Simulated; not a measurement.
Reactions of CH5BClFOSi (`OCB(F)[SiH2]Cl`).

Program: an electronic-structure code. Geometries: PBE0-D4/def2-TZVP. ΔE: electronic, gas phase. CBS: MP2 limit from def2 TZ/QZ plus the TZ coupled-cluster correction, frozen cores. This one scheme is used for every species. Functionals use def2-TZVPP. For Ga, Ge outer-core shells are correlated without core-valence functions, which leaves a few kJ/mol of doubt a bond. Scalar relativity is left out up to krypton. One conformer a species, not always the lowest. Close contacts that the SMILES don't draw, and that count in the energies: O···Ga 2.33 Å in `C[B]([GaH2])CO`; Ga···S 2.62 Å in `S[CH2][GaH2]`; Ga···Cl 2.78 Å in `Cl[SiH2][CH2][GaH2]`.

```json
{"reaction": "`OCB(F)[SiH2]Cl` + HCl → `Cl[SiH2]Cl` + `OCBF`", "CCSD(T)/CBS(def2) (eV)": "-1.28"}
{"reaction": "`OCB(F)[SiH2]Cl` + `N[Si](F)(F)Cl` → `F[Si](F)(Cl)N[SiH2]Cl` + `OCBF`", "CCSD(T)/CBS(def2) (eV)": "?"}
{"reaction": "`OCB(F)[SiH2]Cl` + `C=C[NH][GeH3]` → `C=C[N]([GeH3])[SiH2]Cl` + `OCBF`", "CCSD(T)/CBS(def2) (eV)": "?"}
{"reaction": "`OCB(F)[SiH2]Cl` + `N[SiH2][SiH3]` → `[SiH3][SiH2]N[SiH2]Cl` + `OCBF`", "CCSD(T)/CBS(def2) (eV)": "-1.06"}
{"reaction": "`OCB(F)[SiH2]Cl` + `C[BH][GaH2]` → `C[B]([GaH2])CO` + `FB[SiH2]Cl`", "CCSD(T)/CBS(def2) (eV)": "-0.18"}
{"reaction": "`OCB(F)[SiH2]Cl` + `CBO` → `CBOCO` + `FB[SiH2]Cl`", "CCSD(T)/CBS(def2) (eV)": "0.58"}
{"reaction": "`OCB(F)[SiH2]Cl` + `CNC(C)C` → `CC(C)N(C)[SiH2]Cl` + `OCBF`", "CCSD(T)/CBS(def2) (eV)": "-0.98"}
{"reaction": "`OCB(F)[SiH2]Cl` + `S[CH2][GaH2]` → `Cl[SiH2][CH2][GaH2]` + `OCB(F)S`", "CCSD(T)/CBS(def2) (eV)": "?"}
{"reaction": "`OCB(F)[SiH2]Cl` + `O[SiH2]F` → `F[SiH2]O[SiH2]Cl` + `OCBF`", "CCSD(T)/CBS(def2) (eV)": "-1.51"}
```

Fill in the missing values. (An estimate is asked.)

The program gave: `OCB(F)[SiH2]Cl` + `N[Si](F)(F)Cl` → `F[Si](F)(Cl)N[SiH2]Cl` + `OCBF`: -0.97 eV; `OCB(F)[SiH2]Cl` + `C=C[NH][GeH3]` → `C=C[N]([GeH3])[SiH2]Cl` + `OCBF`: -1.07 eV; `OCB(F)[SiH2]Cl` + `S[CH2][GaH2]` → `Cl[SiH2][CH2][GaH2]` + `OCB(F)S`: -1.79 eV.

Largest T1 diagnostic: 0.013, for `S[CH2][GaH2]`.

Wall-clock times of runs on species here (2 to 19 atoms): PBE0-D4/def2-TZVPP single point (22 runs), 0.2 to 9 s each on 2 to 4 threads, plus one NVIDIA H100 GPU for 4 of the runs; PBE0-D4/def2-TZVP vibrational analysis (16 runs), 1.5 s to 6.3 min each on 2 to 4 threads, plus one NVIDIA H100 GPU for 2 of the runs. They ran on various AMD EPYC and Arm Neoverse processors (where recorded). Some hosts and some GPUs were shared, so the times are rough. The program was a development build.
